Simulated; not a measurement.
`C#CBF` and `C#CB[SiH2][SeH]` differ in one atom or group.

PBE0-D4/def2-TZVP geometries, multiplicity 1. Each molecule was computed in one conformer, which needn't be the lowest. `C#CB[SiH2][SeH]` holds a close contact that its SMILES doesn't draw: Se···B 2.28 Å.

Scalar relativity is left out up to krypton. Spin–orbit coupling is left out; it splits and shifts lone-pair levels of the heavy atoms by tenths of an eV.

```json
{"property": "HOMO–LUMO gap (B3LYP/def2-TZVPP) / eV", "`C#CBF`": "6.27"}
{"property": "LUMO energy (B3LYP/def2-TZVPP) / eV", "`C#CBF`": "-2.11"}
{"property": "LUMO energy (PBE0/def2-TZVPP) / eV", "`C#CBF`": "-1.89"}
{"property": "HOMO energy (ωB97M-V/def2-TZVPP) / eV", "`C#CBF`": "-10.90"}
{"property": "HOMO energy (PBE/def2-TZVPP) / eV", "`C#CBF`": "-7.38"}
{"property": "size of the dipole moment (ωB97M-V/def2-TZVPP) / D", "`C#CBF`": "1.54"}
```

(1) Give the same properties after the change, and the shifts. (Best estimate.)

## Answers

(1) The program gave:
| property | `C#CB[SiH2][SeH]` | shift |
| --- | --- | --- |
| HOMO–LUMO gap (B3LYP/def2-TZVPP) / eV | 5.41 | -0.86 |
| LUMO energy (B3LYP/def2-TZVPP) / eV | -1.28 | 0.83 |
| LUMO energy (PBE0/def2-TZVPP) / eV | -1.08 | 0.81 |
| HOMO energy (ωB97M-V/def2-TZVPP) / eV | -8.92 | 1.98 |
| HOMO energy (PBE/def2-TZVPP) / eV | -5.87 | 1.51 |
| size of the dipole moment (ωB97M-V/def2-TZVPP) / D | 1.80 | 0.26 |

With PBE0 the HOMO rises by 1.73 eV and the LUMO rises by 0.81 eV, so the gap narrows by about 0.92 eV. PBE moves the HOMO by 1.51 eV and ωB97M-V by 1.98 eV. The zero-point energy changes by 61.3 kJ/mol with +12 modes. Dipoles are sizes alone; their direction can turn.

B3LYP here is the variant with VWN-RPA as its local correlation; programs differ in this.

Positive LUMOs are unbound, so they and the gaps depend on the basis.

Wall times of runs on species here (6 to 10 atoms): PBE0-D4/def2-TZVPP single point (2 runs), 1.3 to 4.1 s each; B97M-V/def2-TZVPP single point (2 runs), 3.6 to 11 s each; wB97M-V/def2-TZVPP single point (2 runs), 4.1 to 16 s each; PBE0-D4/def2-TZVP relaxation (2 runs), 8.5 to 45 s each; PBE0-D4/def2-TZVP vibrational analysis (2 runs), 37 s to 3.3 min each. They ran on 2 to 4 threads of Arm Neoverse V1 (where recorded). Some hosts were shared, and the program was a development build.
